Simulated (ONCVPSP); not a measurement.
## Pseudopotential generation for Fr: ONCV, PBEsol, scalar-relativistic.

```
Element                 : francium (Fr)
Generator               : ONCVPSP 4.0.1
Type                    : optimised norm-conserving Vanderbilt (ONCV)
Functional              : PBEsol
Relativity              : scalar-relativistic
Frozen core             : [Rn]
Valence charge          : 1
Reference configuration : 7s1
Partial waves           : 7s: rc 3.50 bohr, ncon 5, nbas 9, qcut 2.1 1/bohr, 2 projectors, debl 3 Ha; p scattering state at 0.09 Ha: rc 3.30 bohr, ncon 3, nbas 7, qcut 2.8 1/bohr, 2 projectors, debl 3 Ha; d scattering state at 0.04 Ha: rc 2.70 bohr, ncon 5, nbas 8, qcut 3.5 1/bohr, 1 projector
Local potential         : polynomial inside 2.40 bohr (lpopt 5, dvloc0 -1 Ha)
Core correction         : polynomial model core, fcfact 0.7
```

All-electron outer shells of the reference configuration (PBEsol, scalar-relativistic, ld1.x):

| shell | level (eV) | outermost node (bohr) | outermost maximum (bohr) |
| --- | --- | --- | --- |
| 7s | -2.17 | 2.12 | 4.58 |

Q: Is a potential produced?

A: No. ONCVPSP 4.0.1 stopped with "optimize: ERROR ps0norm > uunorm, code will stop": the continuity conditions at rc already need more norm inside rc than the all-electron wave has, so norm conservation cannot be met. It happened in the s channel.

Timing: the ONCVPSP run behind this lasted 1.2 s of wall time on one thread (processor not recorded).
